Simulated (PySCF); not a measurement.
C₆H₁₂N (doublet state).
Cartesian coordinates in Å at the GFN2-xTB level; atoms count from 1:
```
atom  x, y, z in Å
C1    -0.2894   -1.1040    1.5552
C2    -0.4104   -0.5694    0.2985
C3     0.6692   -0.1729   -0.4752
C4     2.1050   -0.2340   -0.0631
N5     3.0162    0.5409   -0.8902
C6    -1.7940   -0.3570   -0.2718
C7    -2.2652    1.0724   -0.0056
H8    -1.1581   -1.3934    2.1180
H9     0.6663   -1.2557    2.0213
H10    0.4775    0.2164   -1.4666
H11    2.4558   -1.2756   -0.0803
H12    2.2170    0.1209    0.9676
H13    2.7404    1.5178   -0.8877
H14    2.9794    0.2163   -1.8512
H15   -2.4945   -1.0578    0.1851
H16   -1.7859   -0.5400   -1.3485
H17   -1.5861    1.7875   -0.4646
H18   -2.2917    1.2667    1.0644
H19   -3.2612    1.2301   -0.4129
```

The hyperfine couplings belong to this conformer and change with its torsions.

As a line formula: `C=C([CH]CN)CC` [radical].

The calculation used UKS B3LYP, pcH-1 on C H N, non-relativistic, mean-field spin-orbit, GIAO in PySCF. The structure is a single GFN2-xTB conformer in the gas phase; no vibrational or solvent corrections. A GFN2-xTB geometry isn't a minimum of the functional, and hyperfine couplings can be far from their values at a DFT geometry. No stability test was run, so a lower SCF solution isn't excluded. ⟨S²⟩ is 0.776 where a pure state has 0.75.

Task: Where do the isotropic ENDOR lines of H11/H12, H10, H8, H9, H15/H16, H13/H14 and H17/H18/H19 fall at 3363.3 mT, to first order?

Result: For S = 1/2 in fast tumbling each set of equivalent nuclei gives two lines, ν± = |νn ± a/2| to first order, with νn = g_N μN B/h and μN/h = 7.62259 MHz/T.

```tsv
nuclei	isotope	g_N	νn (MHz)	a_iso (MHz)	lower line (MHz)	upper line (MHz)
H11/H12	1H	5.5857	143.20	59.41	113.49	172.91
H10	1H	5.5857	143.20	-43.43	121.49	164.92
H8	1H	5.5857	143.20	-38.50	123.95	162.45
H9	1H	5.5857	143.20	-36.96	124.72	161.68
H15/H16	1H	5.5857	143.20	-5.56	140.42	145.98
H13/H14	1H	5.5857	143.20	-1.09	142.66	143.75
H17/H18/H19	1H	5.5857	143.20	1.04	142.68	143.72
```

Task: Which pairs are centred on the nuclear Larmor frequency, and which on half the coupling?

Result: Centred on νn, since |a| < 2νn: H11/H12, H10, H8, H9, H15/H16, H13/H14 and H17/H18/H19. No pair has |a| > 2νn.

Class means assume fast exchange of nuclei equivalent by connectivity; if that motion is slow, each nucleus keeps its own coupling. The three 1H nuclei of mean +1.0 MHz run from -2.3 to 3.2 MHz in the frozen geometry. The 1H value of +59.4 MHz is a mean of couplings from 47.6 to 71.3 MHz in this one geometry, not an average over conformers.

The largest Mulliken spin populations are on C3 (+0.70), C1 (+0.64) and C2 (-0.26). The positive populations add up to 1.42 and the negative ones to -0.42, together 2S = 1. The angles at C3 add up to 360.0°, so it is planar; its axial dipolar tensor and the negative coupling of its proton fit spin in a p orbital normal to that plane.

Time and hardware: the PySCF run behind this (19 atoms in its input) took 89 s (wall time) on one thread of Intel Xeon Platinum 8259CL, with a peak memory of 1 GiB. The host was shared with other jobs.
